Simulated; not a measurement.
Consider the redistribution: `OC(F)(S)[SiH2]Cl` + `N[SiH2]CCl` → `OC(F)([SiH3])S` + `N[SiH](Cl)CCl`.

Program: an electronic-structure code. Geometries: PBE0-D4/def2-TZVP. ΔE: electronic, gas phase. CCSD(T)/CBS adds triple-zeta CCSD(T) − MP2 to the extrapolated MP2 energy (def2 sets, frozen cores). Functionals use def2-TZVPP. B3LYP here is the variant with VWN-RPA as its local correlation; programs differ in this. Each species was taken in one conformer, which may not be the lowest.

`OC(F)(S)[SiH2]Cl`:

Z-matrix (Å, degrees):
```
C
F 1 1.390
S 1 1.805 2 110.2
O 1 1.377 2 108.7 3 118.9
Si 1 1.917 2 108.3 3 -118.6
H 3 1.344 1 94.5 2 95.5
H 4 0.967 1 108.2 2 65.2
Cl 5 2.057 1 104.9 2 -64.5
H 5 1.477 1 109.7 2 179.3
H 5 1.479 1 111.3 2 54.1
```

`N[SiH2]CCl`:

Cartesian coordinates in Å:
```
N 0.488 1.117 -1.192
Si 0.716 -0.219 -0.149
C -0.809 -0.731 0.841
Cl -1.363 0.670 1.808
H 0.271 2.024 -0.809
H 0.061 0.991 -2.094
H 1.769 0.107 0.844
H 1.107 -1.384 -0.988
H -1.642 -1.031 0.203
H -0.597 -1.544 1.537
```

`OC(F)([SiH3])S`:

Cartesian coordinates in Å:
```
O 0.092 -0.817 -1.532
C 0.274 -0.474 -0.223
F 0.233 -1.608 0.577
Si -1.102 0.739 0.329
S 1.939 0.277 -0.037
H 0.846 -1.348 -1.828
H -2.425 0.078 0.205
H -0.828 1.086 1.744
H -1.029 1.943 -0.531
H 2.001 0.125 1.295
```

`N[SiH](Cl)CCl`:

```xyz
10

N    -0.917    1.303    0.248
Si   -0.633   -0.354    0.019
Cl   -1.206   -1.107   -1.819
C     1.210   -0.658    0.179
Cl    2.107    0.474   -0.873
H    -0.336    1.969   -0.238
H    -1.854    1.650    0.372
H    -1.398   -1.122    1.027
H     1.485   -1.670   -0.118
H     1.544   -0.486    1.203
```

```tsv
level	ΔE (kJ/mol)	difference from CCSD(T)/CBS
ωB97X-V	-26.3	0.9
ωB97M-V	-26.8	0.4
PBE	-26.2	1.0
r2SCAN	-27.9	-0.7
B3LYP	-26.5	0.7
CCSD/def2-TZVPP	-27.2	0.0
HF/def2-QZVPP	-27.5	-0.3
MP2/def2-QZVPP	-27.2	0.0
SCS-MP2/def2-QZVPP	-26.7	0.5
CCSD/CBS(def2)	-27.0	0.2
CCSD(T)/CBS	-27.2	0
```

Largest T1 diagnostic among the species: 0.013.

CCSD(T)/CBS has its own doubt, a few kJ/mol and more with outer-core shells, so smaller differences from it don't rank the levels.

Wall-clock times of runs on species here (10 atoms): PBE0-D4/def2-TZVPP single point (4 runs), 2.4 to 4.1 s each; wB97X-V/def2-TZVPP single point (4 runs), 5.5 to 9.5 s each; wB97M-V/def2-TZVPP single point (4 runs), 7.5 to 14 s each; MP2/def2-QZVPP single point (4 runs), 16 to 25 s each; PBE0-D4/def2-TZVP vibrational analysis (2 runs), 98 s to 2.5 min each; CCSD(T)/def2-TZVPP single point (4 runs), 90 s to 4.9 min each. They ran on 2 to 4 threads of Arm Neoverse V2 or Intel Xeon 6975P-C. The hosts were shared with other jobs. The program was a development build.
